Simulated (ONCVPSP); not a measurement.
Configuration tests for neptunium (Np) (ONCV)

| Property | Result |
| --- | --- |
| Element | neptunium (Np) |
| Generator | ONCVPSP 4.0.1 |
| Type | optimised norm-conserving Vanderbilt (ONCV) |
| Functional | PBEsol |
| Relativity | scalar-relativistic |
| Frozen core | [Xe] 4f14 5d10 |
| Valence charge | 15 |
| Reference configuration | 5f4 6s2 6p6 6d1 7s2 |
| Partial waves | 6s+7s: rc 2.45 bohr, ncon 4, nbas 7, qcut 4.2 1/bohr, 3 projectors, debl 3.9 Ha; 6p: rc 2.30 bohr, ncon 4, nbas 7, qcut 7.5 1/bohr, 2 projectors, debl 3.3 Ha; 6d: rc 4.00 bohr, ncon 5, nbas 9, qcut 3.3 1/bohr, 2 projectors, debl 0.6 Ha; 5f: rc 1.30 bohr, ncon 4, nbas 7, qcut 7.4 1/bohr, 2 projectors, debl 1.4 Ha |
| Local potential | polynomial inside 1.15 bohr (lpopt 3, dvloc0 4 Ha) |
| Core correction | Teter function, fcfact 1.5, rcfact 1.4 |

Energies are relative to the spin-unpolarised reference configuration 5f4 6s2 6p6 6d1 7s2; without spin polarisation the order of configurations can differ from experiment. Not all tests gave a result: 1 of 4 tests not solved or not reliable.

```tsv
valence configuration	charge	ΔE all-electron (eV)	error AE − PS (meV)
5f4 6s2 6p6 6d1 7s1	+1	6.856	-4.8
5f4 6s2 6p6 6d1 7s0	+2	19.093	-17
5f4 6s1 6p6 6d1 7s2	+1	55.075	-270
```

Note: no bound ghost flagged; GHOST(+) flagged for d at 5.9 eV, s at 75.5 eV, p at 114.6 eV.

Cost: the ONCVPSP run behind this took 5.3 s on one thread (processor not recorded).
